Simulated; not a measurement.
Task: Cf53+, configuration [Kr] 4d9. All-electron calculation, Dirac Kohn-Sham, PBE, spin-unpolarised, spherical densities, point nucleus; open shells are shared between the two j in proportion to 2j + 1. Program: a radial shooting solver on a logarithmic mesh with Libxc functionals. Some entries of the table are withheld. Estimate them.

orbital,occ.,eigenvalue (eV),r(max) (bohr),<1/r> (bohr^-1)
1s1/2,2,-138160.8,0.007182,(1)
2s1/2,2,-28626.03,0.04388,35.63
2p1/2,2,(2),0.03074,35.45
2p3/2,4,(3),0.04050,24.53
3s1/2,2,-9330.113,0.1240,12.95
3p1/2,2,-8935.728,(4),12.81
3p3/2,4,-7676.993,(5),9.926
3d3/2,4,-7085.461,(6),9.799
3d5/2,6,-6839.451,(7),9.263
4s1/2,2,-4151.977,0.2664,5.966
4p1/2,2,-3974.427,0.2609,5.865
4p3/2,4,-3572.268,0.2919,4.871
4d3/2,3.6,-3306.316,0.2753,4.743
4d5/2,5.4,-3227.970,0.2834,4.554

Result: 
(1) 1s1/2 <1/r> (bohr^-1): 139.0
(2) 2p1/2 eigenvalue (eV): -27735.89
(3) 2p3/2 eigenvalue (eV): -22461.83
(4) 3p1/2 r(max) (bohr): 0.1144
(5) 3p3/2 r(max) (bohr): 0.1333
(6) 3d3/2 r(max) (bohr): 0.1020
(7) 3d5/2 r(max) (bohr): 0.1069

Timing: the calculation behind this took 0.1 s on one thread (processor not recorded).
